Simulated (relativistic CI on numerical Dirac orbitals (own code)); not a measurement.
Radial Dirac CI calculation of V.

Command:

```sh
python run_levels.py task.json out
```

Input:

```
atom V  Z=23  charge=0  electrons=23
nucleus A=51  rms_radius_fm=3.6002
hamiltonian dirac-coulomb  breit=on  qed=on  c_scale=1
orbitals kli  potential=per-configuration
slater_scale 1
correlation none
mixing on
grid step=0.0125 r_max=37.25
scf mixing=0.4 start=green max_iterations=73 tolerance=2e-08 node_fill=0.05
configurations
  [Ar] 3d3 4s2
  [Ar] 3d4 4s
end
```

Output:

```
SCF 1: [Ar] 3d3 4s2
 iter      energy (Ha)   residual   last orbital (Ha)
    1      -947.787771   3.69e-01     -0.23798
    2      -948.078282   2.13e-01     -0.29486
    3      -948.134437   1.32e-01     -0.27544
    4      -948.172848   7.82e-03     -0.24139
    5      -948.173183   3.37e-03     -0.23705
    6      -948.173296   4.75e-04     -0.23432
    7      -948.173317   1.88e-05     -0.23404
    8      -948.173318   4.79e-06     -0.23402
    9      -948.173319   3.90e-07     -0.23402
   10      -948.173318   1.11e-07     -0.23402
   11      -948.173318   1.01e-09     -0.23402
SCF 2: [Ar] 3d4 4s
 iter      energy (Ha)   residual   last orbital (Ha)
    1      -947.778815   4.03e-01     -0.23798
    2      -948.030233   1.98e-01     -0.26118
    3      -948.119471   1.86e-02     -0.29244
    4      -948.119406   1.95e-02     -0.29227
    5      -948.119401   5.78e-03     -0.30224
    6      -948.119663   2.07e-03     -0.30317
    7      -948.119703   1.31e-04     -0.30372
    8      -948.119702   5.60e-05     -0.30370
    9      -948.119699   2.68e-06     -0.30367
   10      -948.119699   4.95e-07     -0.30368
   11      -948.119699   1.75e-08     -0.30367
orbital energies (Ha): 2p1/2 -18.8074  2p3/2 -18.5465  3s -2.6630  3p1/2 -1.7194  3p3/2 -1.6895  3d3/2 -0.2670  3d5/2 -0.2645  4s -0.2340
configuration averages (Ha): Dirac-Coulomb, Breit, QED
  3d3 4s2                       -948.173318    0.308066    0.204936
  3d4 4s                        -948.119699    0.307725    0.204813
levels: no., configuration, term, J, E (cm-1), weight
   1 3d3 4s2                4F   3/2              0.0  0.99
   2 3d3 4s2                4F   5/2            131.7  0.99
   3 3d3 4s2                4F   7/2            311.5  0.99
   4 3d3 4s2                4F   9/2            535.7  0.99
   5 3d4 4s                 6D   1/2           2006.1  1.00
   6 3d4 4s                 6D   3/2           2046.2  1.00
   7 3d4 4s                 6D   5/2           2112.2  1.00
   8 3d4 4s                 6D   7/2           2203.2  1.00
   9 3d4 4s                 6D   9/2           2317.8  1.00
  10 3d3 4s2                4P   1/2          12119.4  0.87
  11 3d3 4s2                4P   3/2          12209.9  0.87
  12 3d3 4s2                4P   5/2          12387.5  0.87
  13 3d3 4s2                2G   7/2          12987.2  0.98
  14 3d3 4s2                2G   9/2          13185.7  0.97
lowest total energy -947.737450 Ha
end: converged
```

Against the reference input this run has: end of the grid at 37.25 bohr. The reference run ends at -947.737450 Ha with Breit and QED terms. The iteration limit was 73 against 150. The change (end of the grid at 37.25 bohr) leaves the energy and the levels as they were.

With so few configurations and no correlation, terms lie too far apart (by 10 to 50 % or more near neutrality), their order can be wrong, and levels of other configurations are missing. Terms and fine structure of an open d or f shell near neutrality can be off by tens of per cent either way.
